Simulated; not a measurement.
Reactions of C₂H₇AlClN, SMILES `C[NH][Al]([CH3])[Cl]`.

Isolated molecules relaxed with PBE0-D4/def2-TZVP; ΔE leaves out vibrations. CCSD(T)/CBS adds triple-zeta CCSD(T) − MP2 to the extrapolated MP2 energy (def2 sets, frozen cores). This one scheme is used for every species. Double bonds are as drawn, so ΔE can hold a change between cis and trans. Elements past krypton have def2 core potentials. For In outer-core shells are correlated without core-valence functions, which leaves a few kJ/mol of doubt a bond. One conformer a species, not always the lowest.

Task: Order these by ΔE at CCSD(T)/CBS, lowest first. (An estimate is asked.)
A. `C[NH][Al]([CH3])[Cl]` + NH₃ → `[CH3][Al]([NH2])[Cl]` + CH₃NH₂
B. `C[NH][Al]([CH3])[Cl]` + `O[Si]S` → `CS[Si]O` + `[CH3][Al]([NH2])[Cl]`
C. `C[NH][Al]([CH3])[Cl]` + `C[N](C)[In]([OH])[O][SiH3]` → `C[O][In]([O][SiH3])[N](C)C` + `[CH3][Al]([NH2])[Cl]`
D. `C[NH][Al]([CH3])[Cl]` + `O/C=C\F` → `CO/C=C/F` + `C[NH][AlH][Cl]`

Result: B (-43.8 kJ/mol), A (-0.3 kJ/mol), C (+18.7 kJ/mol), D (+101.5 kJ/mol).

Largest T1 diagnostic: 0.015, for `C[O][In]([O][SiH3])[N](C)C`.

Wall times of runs on species here: PBE0-D4/def2-TZVP vibrational analysis (7 runs), 7.5 s to 4.2 min each. They ran on 2 to 4 threads of AMD EPYC 7R13 or Arm Neoverse V1 (where recorded). Some shared hosts; development build.
